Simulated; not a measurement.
`C[SiH](N)I` + `[OH][SnH]([OH])[Br]` → `C[O][SnH]([OH])[Br]` + `N[SiH2]I`  (substitution at a C–Si bond)

Computed with an electronic-structure code on PBE0-D4/def2-TZVP structures; ΔE is electronic, products minus reactants. CCSD(T)/CBS is the MP2 limit (def2-TZVPP, def2-QZVPP) plus CCSD(T) − MP2 in def2-TZVPP, frozen cores. Functionals use def2-TZVPP. Elements past krypton have def2 core potentials. For Br, I, Sn outer-core shells are correlated without core-valence functions, which leaves a few kJ/mol of doubt a bond. Scalar relativity is left out up to krypton. Each species was taken in one conformer, which may not be the lowest.

CCSD(T)/CBS gives +26.6 kcal/mol.

Another level gave +26.8 kcal/mol. Which?
A. MP2/def2-TZVPP
B. ωB97X-V/def2-TZVPP
C. HF/def2-TZVPP
D. r2SCAN/def2-TZVPP

D. r2SCAN 26.8, ωB97X-V 25.4, MP2/def2-TZVPP 27.9, HF/def2-TZVPP 23.2 kcal/mol.

Largest T1 diagnostic among the species: 0.012.

In def2-TZVPP, CCSD(T) changes the Hartree–Fock value by +2.8 kcal/mol (the triples alone add +0.2 kcal/mol) and MP2 changes it by +4.7 kcal/mol.

CCSD(T)/CBS has its own doubt, a few kJ/mol and more with outer-core shells, so smaller differences from it don't rank the levels.

Wall-clock times of runs on species here: PBE0-D4/def2-TZVP vibrational analysis (3 runs), 82 s to 1.7 min each. They ran on 2 to 4 threads of various AMD EPYC, Arm Neoverse and Intel Xeon processors, plus one NVIDIA H100 GPU for one of the runs. Shared hosts and GPUs; development build.
